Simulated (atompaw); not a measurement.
## How hard is this actinium PAW (atompaw) potential?

```
Element                 : actinium
Generator               : atompaw 4.2.0.5
Type                    : PAW
Functional              : PBE
Relativity              : scalar-relativistic
Frozen core             : [Xe] 4f14 5d10
Valence charge          : 11
Reference configuration : 5f0 6s2 6p6 6d1 7s1.5 7p0 (charge +0.5)
Partial waves           : 6s (bound): rc 2.75 bohr; 7s (bound): rc 3.00 bohr; 6p (bound): rc 2.90 bohr; 7p (bound, empty): rc 3.00 bohr; 6d (bound): rc 3.00 bohr; 6d channel at 0.05 Ry: rc 3.00 bohr; 5f (bound, empty): rc 3.00 bohr; 5f channel at 3.6 Ry: rc 3.00 bohr
Local potential         : bessel scheme, radius 2.90 bohr
Core correction         : smooth core density matched at 2.55 bohr
Augmentation charge     : sinc compensation charge, radius 2.40 bohr; PAW radius 3.00 bohr; waves and projectors: custom rrkj gramschmidtortho
```

The pseudo-atom Hamiltonian at the reference potential is diagonalised in spherical Bessel functions j_l(qr) that vanish at 20 bohr, with q² up to the cutoff. All-electron valence levels (Ry): 6s -3.1860, 7s -0.4585, 6p -1.6811, 7p -0.2266, 6d -0.3490, 5f -0.1949.

Question: How do the lowest levels (Ry) of each channel move with the cutoff, and are there ghosts?

Answer:

```
cutoff (Ry)     s #1     s #2     p #1     p #2     d #1     d #2     f #1  Σ f·Δε (mRy)
          8  -3.1856  -0.4503  -1.6786  -0.2153  -0.3460  -0.0447   0.0080          31.3
         10  -3.1856  -0.4571  -1.6807  -0.2205  -0.3486  -0.0450  -0.1474           5.8
         12  -3.1858  -0.4583  -1.6808  -0.2248  -0.3489  -0.0451  -0.1882           2.7
         15  -3.1860  -0.4583  -1.6810  -0.2265  -0.3489  -0.0451  -0.1946           1.2
         18  -3.1860  -0.4584  -1.6811  -0.2265  -0.3490  -0.0451  -0.1946           0.4
         21  -3.1860  -0.4585  -1.6811  -0.2266  -0.3490  -0.0451  -0.1948           0.3
         25  -3.1860  -0.4585  -1.6811  -0.2266  -0.3490  -0.0451  -0.1949           0.2
        400  -3.1860  -0.4585  -1.6812  -0.2266  -0.3490  -0.0451  -0.1949           0.0
```

Result: no extra level below or beside the all-electron valence levels (s, p, d, f tested); 10 mRy is reached at 10 Ry and 1 mRy at 18 Ry.

Run time: the atompaw run behind this took 10 s on one thread (processor not recorded).
